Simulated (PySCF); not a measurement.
Several molecules and their computed UV-vis stick spectra, shuffled. Computed with TDDFT CAM-B3LYP/def2-SVPD, vertical, gas phase, core orbitals frozen in the response (PySCF). Geometries: PBE0-D3(BJ)/def2-SVP; one conformer of each isolated species. Triplets are in the Tamm–Dancoff approximation. Relativistic effects are left out although some hold elements past zinc.

A. `C[SiH2]P1CCOCC1`
B. `CC(C)=O->B(F)(F)F`
C. `CC(C)[CH2][GaH2]`

Lowest singlet levels (six at most, fewer where fewer were computed) with oscillator strengths:

1. 234 nm (f 0.000); 159 nm (f 0.005); 154 nm (f 0.004); 151 nm (f 0.141); 148 nm (f 0.000); 146 nm (f 0.000); T1 4.81 eV
2. 263 nm (f 0.000); 239 nm (f 0.000); 173 nm (f 0.009); 170 nm (f 0.000); 167 nm (f 0.000); 162 nm (f 0.219); T1 4.36 eV
3. 217 nm (f 0.022); 195 nm (f 0.183); 189 nm (f 0.003); 174 nm (f 0.020); 173 nm (f 0.040); 172 nm (f 0.002); T1 5.05 eV

Question: Which spectrum belongs to which structure?

Answer: 1 = B, 2 = C, 3 = A.
- A: S1 at 5.72 eV, HOMO→LUMO (62%), HOMO→LUMO+2 (15%); Löwdin shares by element: HOMO phosphorus 58%, carbon 18% or more, silicon 11%; LUMO silicon 22%, carbon 17% or more, phosphorus 12%, hydrogen 7% or more (atoms not listed hold the other 41%); HOMO -7.85 and LUMO 0.97 eV.
- B: S1 at 5.30 eV, HOMO→LUMO (96%); Löwdin shares by element: HOMO oxygen 46%, carbon 29% (atoms not listed hold the other 25%); LUMO carbon 58%, oxygen 27% (atoms not listed hold the other 15%); HOMO -11.17 and LUMO -1.11 eV; point group Cs, 3 of its 6 listed states under f = 0.0005.
- C: S1 at 4.71 eV, HOMO→LUMO (97%); Löwdin shares by element: HOMO carbon 45% or more, gallium 24%, hydrogen 7% or more (atoms not listed hold the other 24%); LUMO gallium 57%, hydrogen 18% or more, carbon 8% or more (atoms not listed hold the other 17%); HOMO -8.81 and LUMO -0.55 eV.


Timing: 3 timed runs behind this (TDDFT CAM-B3LYP/def2-SVPD; inputs of 14 to 21 atoms) needed 58 s to 4 min of wall time each, on one thread of Arm Neoverse V2 or Intel Xeon at 2.5 GHz. The hosts were shared with other jobs, which can slow a run.
